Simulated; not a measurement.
One elementary step

Start structure (CH₆BClO, singlet), relaxed at PBE0-D4/def2-TZVP:

```xyz
10
angstrom
B -1.1576 0.3045 -0.9095
O -0.1097 0.1765 -0.0752
C 0.4490 -1.0817 0.2769
H -1.6579 -0.6747 -1.3894
H -1.5344 1.4164 -1.1264
H 0.7529 1.5826 0.7318
Cl 1.4632 2.4611 1.3737
H 1.4976 -1.0928 -0.0225
H 0.3860 -1.1997 1.3592
H -0.0890 -1.8922 -0.2186
```

The step: CH₅BO ([BH2][O][CH3]) + HCl → BH₂Cl ([BH2][Cl]) + CH₄O ([CH3][OH]) (still joined by a long B–O bond); bonds formed: B1–Cl7, O2–H6; bonds broken: H6–Cl7; bonds weakened to dative contacts: B1–O2. Basis: def2-TZVPP and def2-QZVPP; cores frozen in the correlated methods. Extrapolation: Hartree–Fock as exp(−7.88 √X), correlation as X^−2.97. Energies below are by CCSD(T) at an estimated basis limit (MP2 extrapolated from triple and quadruple zeta, plus CCSD(T) − MP2 in triple zeta).

(1) What are the electronic barrier and the energy of the step, from the start structure to the end structure? (An estimate is asked for; the value comes from the calculation.)

T1 diagnostic: at most 0.013.

Results:

(1) Computed: Barrier 21.23 kcal/mol; step energy -0.20 kcal/mol (downhill); reverse barrier, their difference, 21.43 kcal/mol. Barrier and step energy count from the start structure, the reverse barrier from the end structure.

The saddle point: One imaginary mode of 970i cm⁻¹.
```csv
pair,start (Å),saddle (Å),end (Å)
B1–Cl7,4.09,2.29,1.85
O2–H6,1.84,1.29,0.97
B1–O2,1.35,1.46,1.61
H6–Cl7,1.30,1.49,2.79
```

Zero-point energy (harmonic, PBE0-D4): ZPE is 45.77 kcal/mol at the start and 44.96 kcal/mol at the saddle, so the barrier goes from 21.23 to 20.42 kcal/mol.

Hydrogen chloride, the by-product of chloride precursors, can attack films and sites by steps of this kind.

Labels in which every atom is bracketed show which atoms are joined, not bond orders.

For scale, one of the runs: CCSD(T)/def2-TZVPP, 219 basis functions, launched by `dft run in.yaml --threads 4 --pin off --events-out ev --progress --plain --max-ram 9574MiB`. Time: 88 s of wall clock on 4 CPU threads of an Intel Xeon; the host was shared. Peak host memory: 3.4 GiB.
